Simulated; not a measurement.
Cm4+, configuration [Hg] 5f6 6p5 6d1 (not the ground configuration). All-electron calculation, scalar-relativistic Kohn-Sham, r2SCAN, spin-unpolarised, spherical densities, finite nucleus; meta-GGA in the generalised Kohn-Sham scheme; Fermi nuclear charge, rms radius 5.8153 fm. Program: a radial shooting solver on a logarithmic mesh with Libxc functionals.

Unscreened Slater integrals over Kohn-Sham orbitals (cm^-1). Empty in this configuration: 7s.

integral,value
"F0(6d,6d)",91689
"F2(6d,6d)",49875
"F4(6d,6d)",33848
"F0(6d,5f)",110670
"F2(6d,5f)",39167
"F4(6d,5f)",21335
"G1(6d,5f)",20340
"G3(6d,5f)",16372
"G5(6d,5f)",12685
"F0(6d,6p)",103400
"F2(6d,6p)",51824
"G1(6d,6p)",57897
"G3(6d,6p)",36803
"F0(6d,6s)",108150
"G2(6d,6s)",30328
"F0(6d,7s)",76797
"G2(6d,7s)",25190
"F0(5f,5f)",175410
"F2(5f,5f)",88026
"F4(5f,5f)",57703
"F6(5f,5f)",42437
"F0(5f,6p)",139930
"F2(5f,6p)",62531
"G2(5f,6p)",39863
"G4(5f,6p)",29907
"F0(5f,6s)",158650
"G3(5f,6s)",49370
"F0(5f,7s)",86338
"G3(5f,7s)",6060.7
"F0(6p,6p)",124040
"F2(6p,6p)",68348
"F0(6p,6s)",134250
"G1(6p,6s)",84401
"F0(6p,7s)",82240
"G1(6p,7s)",9451.8
"F0(6s,6s)",149030
"F0(6s,7s)",84637
"G0(6s,7s)",4533.7
"F0(7s,7s)",69055

Derived for the open shells (J is the average intra-shell exchange parameter used in DFT+U). 5f: F4/F2 = 0.656, F6/F2 = 0.482, J = (286 F2 + 195 F4 + 250 F6)/6435 = 7310 cm^-1. 6p: J = F2/5 = 13670 cm^-1. 6d: Racah B = F2/49 - 5 F4/441 = 634.1 cm^-1, C = 35 F4/441 = 2686 cm^-1, C/B = 4.24, F4/F2 = 0.679, J = (F2 + F4)/14 = 5980 cm^-1.

The calculation behind this took 0.19 s of wall time on one thread (processor not recorded).
